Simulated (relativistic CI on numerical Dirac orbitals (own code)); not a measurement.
# One change at a time: Og XLI

Base calculation: Dirac-Coulomb-Breit CI, separate exchange-only KLI orbitals for each configuration, QED by a radiative potential, unscaled Slater integrals.

Configuration list (outside the closed core [Kr] 4d10 4f14): 5s2.5p6.5d10, 5s2.5p6.5d9.5f, 5s2.5p6.5d9.6s, 5s2.5p6.5d9.5g, 5s2.5p5.5d10.5f, 5s2.5p6.5d9.6p, 5s2.5p5.5d10.5g, 5s.5p6.5d10.5f. Double excitations out of closed p, d and f shells are left out; levels of such configurations are missing from the list, as are those of other unlisted configurations, and high levels can miss mixing partners.

Variants: (1) valence Slater integrals scaled by 0.9; (2) configuration mixing switched off. Shifts of the energy above 5s2.5p6.5d10 1S_0, in cm⁻¹, for the lowest level and the first level of each name with at least 55 % of one term (blank where a level changes its place among those of its configuration and J or its character, or is not in the variant):

| Level | Base | Δ(1) | Δ(2) |
| --- | --- | --- | --- |
| 5s2.5p6.5d10 1S_0 | 0 | 0 | 0 |
| 5s2.5p6.5d9.5f 3P°_0 | 1800124 | +7851 | 0 |
| 5s2.5p6.5d9.5f 3P°_1 | 1826593 | +5818 | +59 |
| 5s2.5p6.5d9.5f 3F°_3 | 1879209 | +182 | +732 |
| 5s2.5p6.5d9.5f 3H°_6 | 1946942 | +4009 | +2446 |
| 5s2.5p6.5d9.5f 3F°_4 | 1984512 | +182 | +803 |
| 5s2.5p6.5d9.5f 3G°_5 | 1998334 | -1237 | +596 |
| 5s2.5p6.5d9.5f 3D°_1 | 2081914 | -2198 | +430 |
| 5s2.5p6.5d9.5f 3H°_4 | 2258468 | +3066 | +1316 |
| 5s2.5p6.5d9.6s 3D_3 | 2265398 | +704 | +86 |
| 5s2.5p6.5d9.6s 1D_2 | 2280213 | -686 | +791 |
| 5s2.5p6.5d9.5f 3G°_3 | 2313543 | -2429 | +300 |
| 5s2.5p6.5d9.5f 1P°_1 | 2575828 | -36009 | +5248 |
| 5s2.5p6.5d9.6s 3D_1 | 2680796 | +573 | +168 |

At this charge energies of transitions that change n are usually good to better than 1 %, and those within a shell (Δn = 0) to a few per cent.

Ionisation energy from the two ground configurations alone: base 1544.35 eV.

LS names give the leading component of a level, which can be under half, so a name can repeat, a term be missing and a line seem to break the LS rules.

Cost: 3 timed runs behind this took 0.65 to 0.66 s of wall time each, on one thread of Intel Xeon Platinum 8488C (Sapphire Rapids). The hosts were shared with other jobs, which can slow a run.
